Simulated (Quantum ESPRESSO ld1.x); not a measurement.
The numbers below are computed, except where a source is named.
Task: These are the eigenvalues of the occupied orbitals of an atom or ion with whole-number occupations (eV). Level of theory: non-relativistic Kohn-Sham, LDA (Slater exchange, VWN5 correlation), spin-unpolarised, spherical densities, point nucleus (ld1.x of Quantum ESPRESSO 7.5).

1s: -91639.537
2s: -17580.851
2p: -17057.915
3s: -5964.755
3p: -5719.338
3d: -5266.450
4s: -2807.232
4p: -2696.187
4d: -2497.986

Which element is it, and in what charge state? The configuration may be excited.

Result: Z = 87, francium, charge +47: Fr47+ in [Kr] 4d4. The list shows which subshells hold electrons but not how many an open one holds; the 1s level, -3367.7 hartree, gives Z - s = 82.1 by -(Z - s)^2/2, which with screening narrows Z to a few neighbours, and the depths of the outer levels then fix element, charge and occupations together.

Run time: the run behind this took 1.1 s of wall time on one thread (processor not recorded).
